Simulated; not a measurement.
The californium ion Cf23+, 75 electrons, occupied as [Xe] 4f14 5d7 (the NIST ground configuration).

All-electron calculation, scalar-relativistic Kohn-Sham, exchange-only LDA, spin-polarised, spherical densities, point nucleus; open shells are filled with parallel spins first (spin-orbit coupling, left out, can overturn this in heavy ions). Program: a radial shooting solver on a logarithmic mesh with Libxc functionals.

Energy parts (eV):
| part | energy |
|---|---|
| total | -890679.28 |
| kinetic | 1082809.94 |
| electron-nucleus | -2245595.10 |
| Hartree | 285245.93 |
| exchange | -13140.05 |

Orbitals (lengths in bohr, moments of r in powers of bohr; r(max) is where P^2 peaks; r(90%) holds 90 % of the orbital's charge):
orbital	occ.	eigenvalue (eV)	r(max)	r(90%)	<r>
1s up	1	-136292.3	0.007190	0.0231	0.01237
1s down	1	-136292.2	0.007190	0.0231	0.01237
2s up	1	-26569.47	0.04364	0.0814	0.05192
2s down	1	-26568.55	0.04364	0.0814	0.05192
2p up	3	-21617.59	0.03807	0.0809	0.04937
2p down	3	-21616.77	0.03807	0.0809	0.04937
3s up	1	-7250.910	0.1241	0.197	0.1342
3s down	1	-7250.381	0.1241	0.197	0.1342
3p up	3	-5897.885	0.1286	0.210	0.1400
3p down	3	-5897.331	0.1286	0.210	0.1400
3d up	5	-4846.072	0.1054	0.198	0.1278
3d down	5	-4845.319	0.1054	0.198	0.1278
4s up	1	-2308.875	0.2751	0.412	0.2880
4s down	1	-2307.942	0.2751	0.411	0.2880
4p up	3	-1866.800	0.2973	0.451	0.3130
4p down	3	-1865.856	0.2973	0.451	0.3130
4d up	5	-1465.674	0.2994	0.476	0.3229
4d down	5	-1464.581	0.2994	0.476	0.3228
4f up	7	-1056.259	0.2558	0.478	0.3121
4f down	7	-1055.144	0.2557	0.478	0.3118
5s up	1	-920.3710	0.5554	0.801	0.5722
5s down	1	-916.5050	0.5546	0.800	0.5713
5p up	3	-770.7498	0.6151	0.892	0.6344
5p down	3	-766.4152	0.6143	0.891	0.6339
5d up	5	-622.6528	0.6709	0.991	0.6976
5d down	2	-618.1773	0.6702	0.991	0.6976
6s up	0	-483.0516	1.021	1.39	1.012
6s down	0	-479.9323	1.022	1.40	1.015
6p up	0	-421.7018	1.130	1.54	1.114
6p down	0	-419.0761	1.132	1.54	1.118

The highest occupied level is 5d down at -618.18 eV. Summed over all electrons, <r^2> = 11.28 bohr^2, which gives a Langevin (diamagnetic) susceptibility term of -8.93 x 10^-6 cm^3/mol.

The calculation behind this needed 0.32 s (wall time) on one thread (processor not recorded).
